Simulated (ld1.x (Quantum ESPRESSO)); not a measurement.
Cutoff test, nickel (Ni), PAW

```json
{
  "Element": "nickel (Ni)",
  "Generator": "ld1.x (Quantum ESPRESSO) 7.5",
  "Type": "PAW",
  "Functional": "PBE",
  "Relativity": "scalar-relativistic",
  "Frozen core": "[Ne]",
  "Valence charge": "18",
  "Reference configuration": "3s2 3p6 3d8 4s1 4p1",
  "Partial waves": "3s (bound): rcut 1.30, rcutus 1.60 bohr; 4s (bound): rcut 1.30, rcutus 1.60 bohr; 3p (bound): rcut 1.25, rcutus 1.70 bohr; 4p (bound): rcut 1.25, rcutus 1.70 bohr; 3d (bound): rcut 1.60, rcutus 1.85 bohr; 3d channel at -0.2 Ry: rcut 1.60, rcutus 1.85 bohr",
  "Local potential": "all-electron potential smoothed inside 1.70 bohr (lloc = -2)",
  "Core correction": "a·sin(br)/r model core inside 1.55 bohr",
  "Augmentation charge": "BESSEL, radius 1.30 bohr"
}
```

The pseudo-atom Hamiltonian at the reference potential is diagonalised in spherical Bessel functions j_l(qr) that vanish at 20 bohr, with q² up to the cutoff. All-electron valence levels (Ry): 3s -8.3086, 4s -0.5059, 3p -5.3932, 4p -0.1555, 3d -0.7946.

Question: How do the lowest levels (Ry) of each channel move with the cutoff, and are there ghosts?

Answer:

```csv
cutoff (Ry),s #1,s #2,p #1,p #2,d #1,f #1,Σ f·Δε (mRy)
8,-8.0481,-0.3168,-2.5618,-0.1119,-0.3094,0.0933,21623.7
12,-8.2406,-0.3523,-4.6848,-0.1480,-0.6193,0.0933,5949.9
15,-8.2774,-0.3676,-5.2076,-0.1540,-0.6996,0.0933,2076.3
21,-8.3061,-0.4130,-5.3722,-0.1554,-0.7798,0.0933,342.2
25,-8.3077,-0.4371,-5.3906,-0.1554,-0.7889,0.0933,131.5
35,-8.3081,-0.4974,-5.3926,-0.1555,-0.7942,0.0933,16.6
45,-8.3085,-0.5050,-5.3931,-0.1555,-0.7944,0.0933,3.6
50,-8.3085,-0.5051,-5.3931,-0.1555,-0.7945,0.0933,1.9
60,-8.3085,-0.5055,-5.3932,-0.1555,-0.7946,0.0933,1.2
70,-8.3086,-0.5058,-5.3932,-0.1555,-0.7946,0.0933,0.5
90,-8.3086,-0.5059,-5.3932,-0.1555,-0.7946,0.0933,0.1
400,-8.3086,-0.5059,-5.3932,-0.1555,-0.7946,0.0933,0.0
```

Result: no extra level below or beside the all-electron valence levels (s, p, d, f tested); 10 mRy is reached at 40 Ry and 1 mRy at 70 Ry.

Test run stopped at test 5 of 7 (negative rho), 1 before it not solved.

Time and hardware: the run behind this took 2.2 s on one thread (processor not recorded).
